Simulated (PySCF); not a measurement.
The PySCF input:
```python
from pyscf import gto, scf, mp

mol = gto.Mole()
mol.atom = '''
    C     0.050778    0.585589    0.011343
    O     0.065822   -0.594113   -0.013409
    H    -0.831242    1.239366    0.039217
'''
mol.basis = '6-311g**'
mol.charge = 0
mol.spin = 1
mol.verbose = 5
mol.build()

mf = scf.UHF(mol)
mf.kernel()

pt = mp.MP2(mf, frozen=2)
pt.kernel()
print('E(MP2) = %.10f' % pt.e_tot)
```

Task: What does this run give for the number of basis functions, total energy, nuclear repulsion energy, SCF-reference Mulliken (on the basis functions themselves) charges in atom order, SCF-reference <S^2>?

Result: 
The number of basis functions comes out as 42 and the total energy comes out as -113.593111 Ha. The nuclear repulsion energy is 26.4891 Eh. The SCF-reference Mulliken (on the basis functions themselves) charges in atom order comes out as C1 0.17, O2 -0.29, H3 0.12. The SCF-reference <S^2> comes out as 0.765.

These values belong to the state on which the SCF converged, which isn't shown to be the lowest.
